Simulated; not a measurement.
`[NH2][Zn][AlH][F]` + `N[SiH3]` → `[F][AlH][NH][SiH3]` + `[NH2][ZnH]`  (cleavage of the Al–Zn bond)

Gas-phase electronic energies from the program, PBE0-D4/def2-TZVP geometries. CCSD(T)/CBS is the MP2 limit (def2-TZVPP, def2-QZVPP) plus CCSD(T) − MP2 in def2-TZVPP, frozen cores. This one scheme is used for every species. DFT in def2-TZVPP. Scalar relativity is left out up to krypton. Each species was taken in one conformer, which may not be the lowest.

| level | ΔE (kJ/mol) |
| --- | --- |
| PBE-D4 | -60.4 |
| r2SCAN0-D4 | -75.5 |
| PBE-QIDH | -73.8 |
| LC-ωPBE | -72.1 |

Problem. What does CCSD(T)/CBS give? (Best estimate.)

Solution. Computed: -74.2 kJ/mol. The listed levels differ from it by 13.8, -1.3, 0.4, 2.1 kJ/mol.

Largest T1 diagnostic among the species: 0.016.

From BLYP to BHLYP (50 % exact exchange), in def2-TZVPP and without D4, ΔE moves by −9.1 kJ/mol. Leaving LDA and LC-ωPBE aside and taking each functional with its dispersion term where it has one, the values, not all of them listed here, spread over 18.3 kJ/mol, from B97M-V to PBE-D4. LDA lies −10.3 kJ/mol from PBE without D4. In def2-TZVPP, CCSD(T) changes the Hartree–Fock value by −5.6 kJ/mol (the triples alone add −0.7 kJ/mol) and MP2 by −12.6 kJ/mol.

Wall times of runs on species here (5 to 9 atoms): PBE-D4/def2-TZVPP single point (4 runs), 0.65 to 3.7 s each; PBE0-D4/def2-TZVP vibrational analysis (4 runs), 15 s to 2.5 min each. They ran on 2 to 4 threads of Arm Neoverse V1 or Arm Neoverse V2 (where recorded). Some hosts were shared with other jobs. The program was a development build.
